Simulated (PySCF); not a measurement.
Simulated characterisation data

PySCF 2.14.0 with density-fitted response routines calculation with GFN2-xTB structure and GIAO PBE0/pcSseg-1 shieldings; gas phase, one computed conformer, equivalent nuclei averaged, relativity neglected.

Scale: $^{1}$H (31.72 ppm) and $^{13}$C (186.93 ppm) against TMS (reference shieldings calculated alike). Splittings of carbon signals by F and P are missing where no couplings were computed. Where no couplings were computed, multiplicities follow the n + 1 count of equivalent neighbours, and m marks all less simple cases (inequivalent or close neighbours, rings, F or P nearby). Shifts are as computed. Against solution values, carbons near 30 ppm lie about +3 ppm off and those near 130 ppm about +5 ppm. Of 1211 compounds with measured shifts, 218 miss one by over three times the rms of a fit or turn the order of signals round; such compounds aren't used in these exercises. OH and NH positions are gas-phase values without hydrogen bonding to other molecules.

Compound 1 (C3H3F3O). $^{1}$H NMR (600 MHz, computed): δ 2.99 (m, 1H), 2.79 (m, 1H), 2.70 (m, 1H). $^{13}$C{$^{1}$H} NMR (computed): δ 132.9 (C), 47.9 (CH), 41.4 (CH2). Structure: `FC(F)(F)[C@@H]1CO1`.

Compound 2 (C3H6N2O2Si). $^{1}$H NMR (600 MHz, computed): δ 7.12 (m, 1H), 6.53 (m, 1H), 5.52 (s, 2H), 0.29 (br s, 2H). $^{13}$C{$^{1}$H} NMR (computed): δ 162.9 (C), 143.6 (CH), 108.3 (CH). Structure: `InChI=1S/C3H6N2O2Si/c4-8-7-3-1-5-2-6-3/h1-2H,4,8H2`.

Compound 3 (C3H6N2O2Si). $^{1}$H NMR (600 MHz, computed): δ 8.53 (s, 1H), 5.33 (s, 2H), 5.08 (s, 3H). $^{13}$C{$^{1}$H} NMR (computed): δ 185.0, 162.1, 61.4. Structure: `[SiH3]OCc1ncno1`.

Run times: 3 timed runs behind this (PBE0/pcSseg-1 NMR shielding; inputs of 10 to 14 atoms) needed 14 to 71 s of wall time each, on one thread of various Arm Neoverse and Intel Xeon processors. The hosts were shared with other jobs.
